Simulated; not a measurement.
```yaml
crystal:
  periodic: [false, false, false]
  atoms:
    - {symbol: B, position_ang: [-0.262506, 1.259239, -1.060821]}
    - {symbol: B, position_ang: [0.600469, 0.003009, -0.149151]}
    - {symbol: C, position_ang: [-0.202271, -0.950872, 0.864131]}
    - {symbol: F, position_ang: [1.829356, -0.240210, -0.409710]}
    - {symbol: H, position_ang: [-0.709792, 1.061609, -2.124355]}
    - {symbol: H, position_ang: [-0.279536, 2.387272, -0.609878]}
    - {symbol: H, position_ang: [-1.287312, -0.792991, 0.860312]}
    - {symbol: H, position_ang: [0.267407, -0.654024, 1.808962]}
    - {symbol: H, position_ang: [0.047548, -1.980690, 0.619980]}
basis:
  gaussian: {orbitals: cc-pVTZ, nuclear_model: gaussian}
magnetization: {spin_polarized: true, initial_magnetization: 1}
hamiltonian: {xc: {name: r2SCAN0}, dispersion: d3bjatm}
```

```sh
$ dft run in.yaml --threads 2 --pin off --events-out ev --progress --plain --max-ram 4352MiB
```

Output, abridged:

```
Error: a molecule whose nuclei and cores have a total charge of 30 cannot have a net charge of 0 together with 1 unpaired electrons
```

**Question.** Something in this input is off. What?

**Answer.** The number of unpaired electrons doesn't fit the electron count. The program refused the input.
